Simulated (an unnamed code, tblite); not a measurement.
Cost and result up the ladder for WCp(NO)2(CN) (C₆H₅N₃O₂W) (17 atoms). Total charge 0; singlet. Geometry: r2SCAN-D4/def2-SVP.

```xyz
17

W     0.214    0.312   -0.694
C    -0.986    0.427    1.386
C     0.326   -0.026    1.705
C     0.534   -1.286    1.081
C    -0.659   -1.621    0.362
C    -1.598   -0.563    0.551
H    -1.440    1.362    1.719
H     1.061    0.523    2.295
H     1.443   -1.887    1.139
H    -0.826   -2.532   -0.214
H    -2.609   -0.524    0.145
N    -0.783    1.365   -1.827
O    -1.540    1.972   -2.483
N     1.076   -0.526   -2.089
O     1.566   -1.191   -2.919
C     1.701    1.716   -0.255
N     2.519    2.478    0.097
```

The unnamed code on 2 threads of AMD EPYC 7R13 on a shared host and a share (18 GiB) of an NVIDIA H100 80GB HBM3. Times are rough, summed over both states, and most runs start from the orbitals of an earlier one. No level here is sound enough to serve as a yardstick. The other state is a doublet.

In the def2 sets W takes a core potential; there is no spin–orbit coupling. The xTB rows come from tblite. LC-ωPBE has ω = 0.4 bohr⁻¹. Single mean-field runs in def2-TZVP are fitted with def2-universal-jkfit. HOMO above LUMO, or a gap near zero within one spin, warns that the state may not be the lowest or that an electron is smeared out.

Raw xTB energies of ions are shifted by several eV.

```tsv
level	functions	wall time	vertical IE (eV)	remarks
GFN1-xTB	63	–	14.19	–
GFN2-xTB	58	–	13.16	–
LDA (SPW92)/def2-TZVP	411	5.2 s	8.57	gap within one spin near zero (+1 doublet), restricted SCF unstable in HF (singlet)
PBE-D4/def2-TZVP (with forces)	411	7.7 s	8.32	–
LC-ωPBE/def2-TZVP	411	8.2 s	8.49	restricted SCF unstable in HF (singlet), spin-contaminated (⟨S²⟩ 1.03) (+1 doublet)
r2SCANh-D4/def2-TZVP	411	9 s	8.45	restricted SCF unstable in HF (singlet)
PBE0-D4/def2-TZVP (with forces)	411	11 s	8.50	restricted SCF unstable in HF (singlet)
r2SCAN-D4/def2-TZVP	411	11 s	8.38	restricted SCF unstable in HF (singlet)
```
